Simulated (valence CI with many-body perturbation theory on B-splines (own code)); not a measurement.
## E1 line list for No XCVIII

Computed by relativistic CI+MBPT: three valence electrons over a frozen Dirac-Fock core [He], a basis of 11 s, 11 p, 9 d, 7 f, 5 g, 2 h, 1 i functions for each j, with the one-electron correlation potential Σ1, the two-electron term Σ2, the three-electron term Σ3, Breit, model QED; selected CI, second order for the rest (own B-spline code, finite nucleus).

The last digits are not significant, and no measured levels were compared; by estimate large intervals hold to a few tenths of a per cent, small ones and those within an open d or f shell to about a per cent.

Lines 1 to 50 of 197 in falling wavelength, among levels below 33047 eV, chosen from the strongest by gf and those to the six lowest levels. Wavelengths and rates use the calculated energies. Electric multipoles are in the length gauge, E1 and E2 with the static RPA response of the core. Weak lines are less certain than strong ones. Lines between different terms over intervals too small for the method are left out, as are lines whose strength nearly cancels. The highest levels of a list are the least certain.

Levels are named by their leading jj configuration (3d3/2^4 stands for four electrons in 3d with j = 3/2), which in mixed levels can hold well under half, so a name can repeat and another be missing. Letters in brackets count levels of one name in rising energy.

```
λ vac (nm)                       Upper                       Lower   A (s⁻¹)  log gf  Branch %
     11.80          (2s^2 4f7/2) J=7/2          (2s^2 4d5/2) J=5/2  1.35e+10   -0.65       0.0
     5.889          (2s^2 4f5/2) J=5/2          (2s^2 4d3/2) J=3/2  9.97e+10   -0.51       0.0
     5.412          (2s^2 4d5/2) J=5/2          (2s^2 4p3/2) J=3/2  2.14e+11   -0.25       0.0
     3.272      (2s 2p1/2 2p3/2) J=5/2          (2s^2 2p3/2) J=3/2  1.52e+10   -1.84      24.3
     2.552          (2s 2p1/2^2) J=1/2          (2s^2 2p1/2) J=1/2  5.89e+10   -1.94     100.0
     2.522       (2p1/2^2 2p3/2) J=3/2  (2s 2p1/2 2p3/2) J=3/2 [b]  3.60e+10   -1.86       0.0
     2.452  (2s 2p1/2 2p3/2) J=3/2 [b]          (2s^2 2p3/2) J=3/2  2.54e+10   -2.04       0.0
     2.309      (2s 2p1/2 3d5/2) J=7/2      (2s 2p1/2 3p3/2) J=5/2  6.21e+11   -0.40       0.0
     2.307  (2s 2p1/2 3d5/2) J=5/2 [a]  (2s 2p1/2 3p3/2) J=3/2 [a]  6.37e+11   -0.52       0.0
     2.291       (2p1/2^2 3d5/2) J=5/2       (2p1/2^2 3p3/2) J=3/2  4.94e+11   -0.63       0.0
     2.287  (2s 2p1/2 3d5/2) J=5/2 [b]  (2s 2p1/2 3p3/2) J=3/2 [b]  5.60e+11   -0.58       0.0
     2.272          (2s^2 3d5/2) J=5/2          (2s^2 3p3/2) J=3/2  6.96e+11   -0.49       0.0
     2.005       (2p1/2^2 2p3/2) J=3/2      (2s 2p1/2 2p3/2) J=5/2  1.51e+11   -1.44       0.1
     1.438  (2s 2p1/2 4d3/2) J=3/2 [b]  (2s 2p1/2 4p1/2) J=1/2 [b]  5.04e+12   -0.20       0.2
     1.432      (2s 2p1/2 4d3/2) J=1/2  (2s 2p1/2 4p1/2) J=1/2 [b]  7.79e+12   -0.32       0.2
     1.417          (2s^2 4d3/2) J=3/2          (2s^2 4p1/2) J=1/2  9.37e+12    0.05       0.3
     1.413  (2s 2p1/2 4d3/2) J=3/2 [a]  (2s 2p1/2 4p1/2) J=1/2 [a]  9.24e+12    0.04       0.6
     1.412      (2s 2p1/2 4d3/2) J=5/2      (2s 2p1/2 4p1/2) J=3/2  9.39e+12    0.23       1.1
     1.401  (2s 2p1/2 4d3/2) J=3/2 [b]      (2s 2p1/2 4p1/2) J=3/2  4.30e+12   -0.30       0.1
     1.395  (2s 2p1/2 4p3/2) J=3/2 [b]     (2s 2p1/2 4s) J=1/2 [b]  6.23e+12   -0.14       0.8
     1.393      (2s 2p1/2 4p3/2) J=1/2     (2s 2p1/2 4s) J=1/2 [b]  9.85e+12   -0.24       0.9
     1.379  (2s 2p1/2 4p3/2) J=3/2 [a]     (2s 2p1/2 4s) J=1/2 [a]  1.14e+13    0.11       2.4
     1.377          (2s^2 4p3/2) J=3/2             (2s^2 4s) J=1/2  1.17e+13    0.12       5.5
     1.375      (2s 2p1/2 4p3/2) J=5/2         (2s 2p1/2 4s) J=3/2  1.16e+13    0.29       5.7
     1.373  (2s 2p1/2 4p3/2) J=3/2 [b]         (2s 2p1/2 4s) J=3/2  5.24e+12   -0.23       0.7
    0.6022  (2s 2p1/2 3d3/2) J=3/2 [b]  (2s 2p1/2 3p1/2) J=1/2 [b]  1.65e+13   -0.45       0.2
    0.6005      (2s 2p1/2 3d3/2) J=1/2  (2s 2p1/2 3p1/2) J=1/2 [b]  2.28e+13   -0.61       0.2
    0.5858          (2s^2 3d3/2) J=3/2          (2s^2 3p1/2) J=1/2  2.97e+13   -0.21       0.4
    0.5851       (2p1/2^2 3d3/2) J=3/2       (2p1/2^2 3p1/2) J=1/2  3.09e+13   -0.20       2.6
    0.5828  (2s 2p1/2 3d3/2) J=3/2 [a]  (2s 2p1/2 3p1/2) J=1/2 [a]  2.96e+13   -0.22       1.4
    0.5815      (2s 2p1/2 3d3/2) J=5/2      (2s 2p1/2 3p1/2) J=3/2  3.10e+13   -0.03       2.7
    0.5809  (2s 2p1/2 3p3/2) J=3/2 [b]     (2s 2p1/2 3s) J=1/2 [b]  2.35e+13   -0.32       2.2
    0.5796      (2s 2p1/2 3p3/2) J=1/2     (2s 2p1/2 3s) J=1/2 [b]  3.54e+13   -0.45       2.0
    0.5759  (2s 2p1/2 3d3/2) J=3/2 [b]      (2s 2p1/2 3p1/2) J=3/2  1.36e+13   -0.57       0.2
    0.5742       (2p1/2^2 3p3/2) J=3/2          (2p1/2^2 3s) J=1/2  4.15e+13   -0.09       2.5
    0.5680  (2s 2p1/2 3p3/2) J=3/2 [a]     (2s 2p1/2 3s) J=1/2 [a]  4.36e+13   -0.07       9.0
    0.5676          (2s^2 3p3/2) J=3/2             (2s^2 3s) J=1/2  4.80e+13   -0.03      49.2
    0.5673      (2s 2p1/2 3p3/2) J=5/2         (2s 2p1/2 3s) J=3/2  4.77e+13    0.14      49.8
    0.5647  (2s 2p1/2 3p3/2) J=3/2 [b]         (2s 2p1/2 3s) J=3/2  2.19e+13   -0.38       2.1
    0.2131      (2s 2p1/2 4p1/2) J=3/2      (2s 2p1/2 3d3/2) J=5/2  9.63e+13   -0.58       6.6
    0.2128         (2s 2p1/2 4s) J=3/2  (2s 2p1/2 3p3/2) J=3/2 [b]  7.75e+13   -0.68       7.9
    0.2125     (2s 2p1/2 4s) J=1/2 [a]  (2s 2p1/2 3p3/2) J=3/2 [a]  3.47e+14   -0.33      36.7
    0.2125          (2p1/2^2 4s) J=1/2       (2p1/2^2 3p3/2) J=3/2  3.14e+14   -0.37      33.7
    0.2124     (2s 2p1/2 4s) J=1/2 [b]      (2s 2p1/2 3p3/2) J=1/2  1.53e+14   -0.68      16.6
    0.2124         (2s 2p1/2 4s) J=3/2      (2s 2p1/2 3p3/2) J=5/2  2.64e+14   -0.15      26.8
    0.2122     (2s 2p1/2 4s) J=1/2 [b]  (2s 2p1/2 3p3/2) J=3/2 [b]  1.99e+14   -0.57      21.6
    0.2122             (2s^2 4s) J=1/2          (2s^2 3p3/2) J=3/2  3.57e+14   -0.32      36.6
    0.1926          (2s^2 4f5/2) J=5/2          (2s^2 3d5/2) J=5/2  7.94e+13   -0.58       5.8
    0.1898          (2s^2 4f7/2) J=7/2          (2s^2 3d5/2) J=5/2  1.23e+15    0.72      94.8
    0.1834  (2s 2p1/2 4d3/2) J=3/2 [a]  (2s 2p1/2 3p3/2) J=3/2 [a]  1.11e+14   -0.65       6.7
```

Run time: the calculation behind this needed 99 s of wall time on one thread of Arm Neoverse V2. The host was shared, so the time is rough.
